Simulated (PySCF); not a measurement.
Spinor energies of Th(4+) (thorium, charge +4)

Start: [Rn]. Calculated with PySCF 2.14 in dyall-v2z with one added diffuse shell each of s, p, d, f, g type (27s24p18d12f3g, 300 functions): generalised Hartree-Fock with the X2C-1e Hamiltonian and a Gaussian nucleus; spin-orbit coupling (SO) screened by Boettger's factors.

| spinor shell | electrons | ε, screened SO (eV) | weight of nominal j (screened SO) | rms radius, screened SO (bohr) |
| --- | --- | --- | --- | --- |
| 1s1/2 | 2 | -110296.1 | 1.000 | 0.0158 |
| 2s1/2 | 2 | -20646.9 | 1.000 | 0.0639 |
| 2p1/2 | 2 | -19873.9 | 1.000 | 0.0537 |
| 2p3/2 | 4 | -16437.5 | 1.000 | 0.0630 |
| 3s1/2 | 2 | -5281.9 | 1.000 | 0.163 |
| 3p1/2 | 2 | -4931.3 | 1.000 | 0.155 |
| 3p3/2 | 4 | -4134.6 | 1.000 | 0.173 |
| 3d3/2 | 4 | -3579.2 | 1.000 | 0.151 |
| 3d5/2 | 6 | -3415.2 | 1.000 | 0.156 |
| 4s1/2 | 2 | -1397.4 | 1.000 | 0.352 |
| 4p1/2 | 2 | -1239.2 | 1.000 | 0.353 |
| 4p3/2 | 4 | -1031.0 | 1.000 | 0.389 |
| 4d3/2 | 4 | -776.86 | 1.000 | 0.390 |
| 4d5/2 | 6 | -737.37 | 1.000 | 0.401 |
| 4f5/2 | 6 | -401.49 | 1.000 | 0.398 |
| 5s1/2 | 2 | -347.22 | 1.000 | 0.742 |
| 5p1/2 | 2 | -284.40 | 1.000 | 0.776 |
| 5p3/2 | 4 | -236.75 | 1.000 | 0.855 |
| 5d3/2 | 4 | -141.07 | 1.000 | 0.972 |
| 5d5/2 | 6 | -133.71 | 1.000 | 1.00 |
| 6s1/2 | 2 | -88.067 | 1.000 | 1.63 |
| 6p1/2 | 2 | -67.264 | 1.000 | 1.78 |
| 6p3/2 | 4 | -58.133 | 1.000 | 1.98 |

Where does 4f7/2 lie, and what is the 4f spin-orbit splitting (screened SO)?

At -391.62 eV, 9.877 eV above 4f5/2.

```
   quantity   screened SO
E (hartree)  -26494.06292
        M_J             0
       ⟨J²⟩         0.000
       ⟨L²⟩         0.359
       ⟨S²⟩         0.359
```

Breit and QED terms are absent; they matter most for the inner s and p1/2 levels.

Densities and radii are taken from the X2C orbitals without a picture-change correction, which distorts them close to the nucleus.

Timing: the PySCF run behind this took 49 s (wall time) on 8 threads of Intel Xeon Platinum 8259CL. The host was shared, so the time is rough. Work shared with other runs, such as the integrals, isn't counted.
